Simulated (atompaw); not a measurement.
## LDA (PW92) PAW (atompaw) dataset for titanium (Ti), scalar-relativistic all-electron reference.

```json
{
 "Element": "titanium (Ti)",
 "Generator": "atompaw 4.2.0.5",
 "Type": "PAW",
 "Functional": "LDA (PW92)",
 "Relativity": "scalar-relativistic",
 "Frozen core": "[Ar]",
 "Valence charge": "4",
 "Reference configuration": "3d2 4s2 4p0",
 "Partial waves": "4s (bound): rc 2.25 bohr; 4s channel at 2.7 Ry: rc 2.25 bohr; 4p (bound, empty): rc 3.00 bohr; 4p channel at 3.35 Ry: rc 3.00 bohr; 3d (bound): rc 2.35 bohr; 3d channel at 0.25 Ry: rc 3.00 bohr",
 "Local potential": "bessel scheme, radius 2.15 bohr",
 "Core correction": "smooth core density matched at 2.70 bohr",
 "Augmentation charge": "besselshape compensation charge, radius 2.95 bohr; PAW radius 3.00 bohr; waves and projectors: custom rrkj vanderbiltortho"
}
```

Problem. Estimate the cutoffs (Ry, on a coarse ladder) from which the occupation-weighted sum of valence levels, in a spherical-Bessel basis at the reference potential, stays within 10 and 1 mRy of its value at 400 Ry.

Solution. 15 Ry and 18 Ry.

Problem. Does the potential have ghost states?

Solution. No extra level below or beside the all-electron valence levels (s, p, d, f tested). The logarithmic derivative shows an extra or strongly shifted pseudo pole above the reference energy (s near 0.78 Ry).

Problem. Is the overlap operator S = 1 + Σ q|β⟩⟨β| positive definite (Bessel basis up to 400 Ry)?

Solution. Yes: its lowest eigenvalue is 0.15 (d channel).

Problem. Which valence shell sets the plane-wave cutoff?

Solution. 3d: its level needs 18 Ry to come within 1 mRy, against 8 Ry for 4s.

The atompaw run behind this took 8.3 s on one thread (processor not recorded).
